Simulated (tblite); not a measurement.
CH$_{3}$Cl$_{2}$Si, charge +1, singlet, geometry from GFN2-xTB (a state made from the parent by changing its charge); GFN1-xTB run with tblite.

tblite was given this input:
```
$ tblite run mol.xyz --method gfn1 --charge 1 --spin 0 --grad --json tblite.json --no-restart

# file mol.xyz
7

C     -2.08200778    -0.48866782     0.01871865
Si    -0.25403364    -0.06381636     0.00098180
Cl     1.08435686    -1.48028020    -0.01201696
Cl     0.29715166     1.80615433    -0.00016767
H     -2.54526617    -0.21905203     0.97103995
H     -2.26109881    -1.55404497    -0.13856457
H     -2.63076215     0.05867264    -0.75139352
```

**Question.** Write the output that tblite gives for this input, abridged.

**Answer.** 
```
xTB calculator
 | screened Coulomb repulsion
 | Coulomb electrostatics
 |  * isotropic Klopman-Ohno-Mataga-Nishimoto electrostatics
 |  * onsite third-order electrostatics
 | DFT-D3(BJ) dispersion correction

halogen bonding energy    0.0000000000000E+00 Eh
repulsion energy          1.0692225201316E-01 Eh
dispersion energy        -2.8753824207019E-03 Eh
number of electrons       2.4000000000000E+01 e
integral cutoff           2.8146159136829E+01 bohr

------------------------------------------------------------
  cycle        total energy    energy error   density error
------------------------------------------------------------
      1     -13.70934508844  -1.3813392E+01   5.6306743E-01
      2     -13.75937852979  -5.0033441E-02   2.9342038E-01
      3     -13.76012855837  -7.5002858E-04   7.3860219E-02
      4     -13.76017565078  -4.7092416E-05   1.0972450E-02
      5     -13.76012579431   4.9856471E-05   5.0820455E-03
      6     -13.76019128329  -6.5488979E-05   2.8523326E-04
      7     -13.76019141266  -1.2937518E-07   8.2411855E-05
      8     -13.76019141790  -5.2305591E-09   1.3540306E-05
------------------------------------------------------------

electronic energy        -1.3864238287488E+01 Eh
total energy             -1.3760191417895E+01 Eh

Post processing:
 | Mayer-Wiberg bond orders

[Info] Tight-binding results written to 'tblite.txt'
[Info] JSON dump of results written to 'tblite.json'
```
